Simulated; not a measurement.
Values are calculated unless marked as measured or tabulated.
Cd, 48 electrons, occupied as [Kr] 4d10 5s2 (the NIST ground configuration). Code: a radial shooting solver on a logarithmic mesh with Libxc functionals. Model: Dirac Kohn-Sham, SOGGA, spin-unpolarised, spherical densities, finite nucleus; Fermi nuclear charge, rms radius 4.6087 fm.

Unscreened Slater integrals over Kohn-Sham orbitals (cm^-1). Large and small components are both included. Empty in this configuration: 5p1/2.

F0(5s1/2,5s1/2): 68860
F0(5s1/2,4d5/2): 85890
G2(5s1/2,4d5/2): 13091
F0(5s1/2,4d3/2): 86077
G2(5s1/2,4d3/2): 12576
F0(5s1/2,4p3/2): 88594
G1(5s1/2,4p3/2): 4711.0
F0(5s1/2,5p1/2): 53904
G1(5s1/2,5p1/2): 31148
F0(4d5/2,4d5/2): 154380
F2(4d5/2,4d5/2): 75627
F4(4d5/2,4d5/2): 49106
F0(4d5/2,4d3/2): 155590
F2(4d5/2,4d3/2): 76260
G2(4d5/2,4d3/2): 76215
G4(4d5/2,4d3/2): 49512
F0(4d5/2,4p3/2): 174550
F2(4d5/2,4p3/2): 85184
G1(4d5/2,4p3/2): 107230
G3(4d5/2,4p3/2): 65355
F0(4d5/2,5p1/2): 60636
G3(4d5/2,5p1/2): 4122.7
F0(4d3/2,4d3/2): 156820
F2(4d3/2,4d3/2): 76925
F0(4d3/2,4p3/2): 176230
F2(4d3/2,4p3/2): 86407
G1(4d3/2,4p3/2): 109060
G3(4d3/2,4p3/2): 66520
F0(4d3/2,5p1/2): 60703
G1(4d3/2,5p1/2): 5121.1
F0(4p3/2,4p3/2): 203580
F2(4p3/2,4p3/2): 106440
F0(4p3/2,5p1/2): 61599
G2(4p3/2,5p1/2): 1701.1
F0(5p1/2,5p1/2): 45610

Timing: the calculation behind this took 0.14 s of wall time on one thread (processor not recorded).
